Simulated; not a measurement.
Consider the formal exchange of groups at the Si–Si bond: `C[SiH](O)[SiH2]O` + `CC(O)=S` → `CC(=S)[SiH2]O` + `C[SiH](O)O`.

Computed with an electronic-structure code on PBE0-D4/def2-TZVP structures; ΔE is electronic, products minus reactants. CCSD(T)/CBS adds triple-zeta CCSD(T) − MP2 to the extrapolated MP2 energy (def2 sets, frozen cores). One conformer a species, not always the lowest.

`C[SiH](O)[SiH2]O`:

Z-matrix (Å, degrees):
```
C
Si 1 1.861
H 1 1.093 2 110.6
H 1 1.093 2 110.2 3 -119.3
H 1 1.092 2 111.2 3 120.6
O 2 1.656 1 108.8 3 177.2
Si 2 2.354 1 114.6 3 -66.5
H 2 1.494 1 108.7 3 56.6
H 6 0.961 2 114.6 1 145.5
O 7 1.667 2 100.3 1 -139.8
H 7 1.493 2 115.3 1 101.1
H 7 1.495 2 113.9 1 -22.1
H 10 0.958 7 118.3 2 178.8
```

`CC(O)=S`:

```xyz
8

C    -0.452   -0.759   -0.416
C     0.379    0.247    0.300
O    -0.095    1.478    0.118
S     1.698   -0.064    1.199
H    -0.472   -0.520   -1.483
H    -1.483   -0.702   -0.056
H    -0.061   -1.761   -0.268
H     0.486    2.081    0.606
```

`CC(=S)[SiH2]O`:

```xyz
11

C     0.056    1.700   -0.115
C    -0.456    0.317   -0.306
S    -1.823   -0.022   -1.111
Si    0.504   -1.154    0.410
O    -0.295   -2.528    0.036
H     0.163    1.911    0.956
H    -0.593    2.447   -0.571
H     1.064    1.783   -0.539
H     0.608   -0.967    1.882
H     1.873   -1.144   -0.170
H    -1.099   -2.341   -0.471
```

`C[SiH](O)O`:

Z-matrix (Å, degrees):
```
C
Si 1 1.852
H 1 1.093 2 111.0
H 1 1.093 2 110.6 3 119.4
H 1 1.092 2 110.8 3 -120.4
O 2 1.647 1 105.2 3 -58.4
O 2 1.646 1 112.8 3 64.2
H 2 1.484 1 113.0 3 -179.4
H 6 0.958 2 117.2 1 -175.7
H 7 0.958 2 117.6 1 -54.3
```

| species | CCSD(T)/CBS(def2) energy (Eh) |
| --- | --- |
| `C[SiH](O)[SiH2]O` | -771.47293 |
| `CC(O)=S` | -551.45551 |
| `CC(=S)[SiH2]O` | -841.77262 |
| `C[SiH](O)O` | -481.21022 |

Work out ΔE.

ΔE = (-841.77262) + (-481.21022) − (-771.47293) − (-551.45551) = -0.05440 Eh = -142.8 kJ/mol.

Largest T1 diagnostic among the species: 0.017.

From PBE to PBE0 (25 % exact exchange), in def2-TZVPP and without D4, ΔE moves by −8.9 kJ/mol.

Wall times of runs on species here (8 to 13 atoms): PBE0-D4/def2-TZVPP single point (4 runs), 1.9 to 3.9 s each; PBE0-D4/def2-TZVP relaxation (4 runs), 21 to 71 s each; CCSD(T)/def2-TZVPP single point (4 runs), 39 s to 4.4 min each; PBE0-D4/def2-TZVP vibrational analysis (3 runs), 98 s to 2 min each. They ran on 2 to 4 threads of various Arm Neoverse and Intel Xeon processors (where recorded). Some hosts were shared, and the program was a development build.
